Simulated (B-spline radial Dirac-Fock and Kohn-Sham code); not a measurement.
Calculated with a radial B-spline solver, using relativistic Hartree-Fock (Dirac-Fock) wave functions, averaged over the configuration.

**Question.** This computed X-ray form factor belongs to an atom or ion in its tabulated ground configuration. Which?

| sin θ/λ (Å⁻¹) | f₀ |
| --- | --- |
| 0.09 | 50.578 |
| 0.12 | 48.939 |
| 0.14 | 47.722 |
| 0.18 | 45.152 |
| 0.28 | 39.047 |
| 0.35 | 35.489 |
| 0.69 | 23.545 |
| 1.34 | 14.322 |
| 3.28 | 4.923 |

**Answer.** Cs²⁺, with 53 electrons in [Kr] 4d10 5s2 5p5. f₀ tends to the number of electrons as s goes to zero, which the first rows give only roughly, and the rate of fall reflects the nuclear charge, 55.

**Question.** This computed X-ray form factor belongs to an atom or ion in its tabulated ground configuration. Which?

```
sin θ/λ (Å⁻¹)      f₀
          0.3  35.822
          0.4  30.924
         0.45  28.734
          0.9  17.953
          1.1  15.555
          1.2  14.444
            3   4.945
            4   3.674
            6   1.907
```

**Answer.** Sb⁵⁺, with 46 electrons in [Kr] 4d10. f₀ tends to the number of electrons as s goes to zero, which the first rows give only roughly, and the rate of fall reflects the nuclear charge, 51.

**Question.** This computed X-ray form factor belongs to an atom or ion in its tabulated ground configuration. Which?

| sin θ/λ (Å⁻¹) | f₀ |
| --- | --- |
| 0.35 | 5.990 |
| 0.6 | 5.971 |
| 0.8 | 5.949 |
| 0.9 | 5.936 |
| 1.2 | 5.887 |
| 1.8 | 5.750 |
| 2 | 5.694 |
| 2.5 | 5.533 |
| 4 | 4.915 |

**Answer.** Md⁹⁵⁺, with 6 electrons in [He] 2s2 2p2. f₀ tends to the number of electrons as s goes to zero, which the first rows give only roughly, and the rate of fall reflects the nuclear charge, 101.

**Question.** This computed X-ray form factor belongs to an atom or ion in its tabulated ground configuration. Which?

```csv
sin θ/λ (Å⁻¹),f₀
0.05,15.997
0.1,15.988
0.2,15.951
0.6,15.569
1.1,14.628
1.4,13.880
1.6,13.333
2,12.177
3,9.436
```

**Answer.** Pa⁷⁵⁺, with 16 electrons in [Ne] 3s2 3p4. f₀ tends to the number of electrons as s goes to zero, which the first rows give only roughly, and the rate of fall reflects the nuclear charge, 91.

**Question.** This computed X-ray form factor belongs to an atom or ion in its tabulated ground configuration. Which?

```
sin θ/λ (Å⁻¹)      f₀
          0.2  30.253
          0.3  29.371
          0.4  28.224
         0.45  27.573
            1  19.472
          1.2  16.851
          2.5   6.979
          3.5   4.939
            4   4.370
```

**Answer.** Ce²⁷⁺, with 31 electrons in [Ar] 3d10 4s2 4p1. f₀ tends to the number of electrons as s goes to zero, which the first rows give only roughly, and the rate of fall reflects the nuclear charge, 58.
